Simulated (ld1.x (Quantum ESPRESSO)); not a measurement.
Pseudopotential generation for Pd: PAW, revPBE, scalar-relativistic.

* Element: palladium (Pd)
* Generator: ld1.x (Quantum ESPRESSO) 7.5
* Type: PAW
* Functional: revPBE
* Relativity: scalar-relativistic
* Frozen core: [Ar] 3d10
* Valence charge: 18
* Reference configuration: 4s2 4p6 4d9 5s0 5p0 (charge +1)
* Partial waves: 4s (bound): rcut 1.25, rcutus 1.35 bohr; 5s (bound, empty): rcut 1.25, rcutus 1.35 bohr; 4p (bound): rcut 1.50, rcutus 1.70 bohr; 5p (bound, empty): rcut 1.50, rcutus 1.70 bohr; 4d (bound): rcut 1.05, rcutus 1.20 bohr; 4d channel at 0.45 Ry: rcut 1.05, rcutus 1.20 bohr; 4f channel at 0.05 Ry: rcut 0.90, rcutus 1.20 bohr; 4f channel at 1.2 Ry: rcut 0.90, rcutus 1.20 bohr
* Local potential: all-electron potential smoothed inside 1.25 bohr (lloc = -1)
* Core correction: Bessel-smoothed model core inside 0.90 bohr
* Augmentation charge: GAUSS, radius 0.75 bohr

All-electron outer shells of the reference configuration (revPBE, scalar-relativistic, ld1.x):

```json
{"shell": "3d", "level (eV)": "-336.77", "outermost node (bohr)": "–", "outermost maximum (bohr)": "0.28"}
{"shell": "4s", "level (eV)": "-96.59", "outermost node (bohr)": "0.45", "outermost maximum (bohr)": "0.85"}
{"shell": "4p", "level (eV)": "-62.38", "outermost node (bohr)": "0.46", "outermost maximum (bohr)": "0.91"}
{"shell": "4d", "level (eV)": "-14.52", "outermost node (bohr)": "0.45", "outermost maximum (bohr)": "1.09"}
{"shell": "5s", "level (eV)": "-10.90", "outermost node (bohr)": "1.15", "outermost maximum (bohr)": "2.45"}
{"shell": "5p", "level (eV)": "-6.20", "outermost node (bohr)": "1.29", "outermost maximum (bohr)": "3.19"}
```

Q: Does this generation succeed?

A: No. ld1.x (Quantum ESPRESSO) 7.5 stopped with "compute_chi: n is too large": near the origin the numerical χ = (ε − T − V_loc)φ did not join its small-r series within 0.05 bohr.

The run behind this lasted 0.12 s of wall time on one thread (processor not recorded).
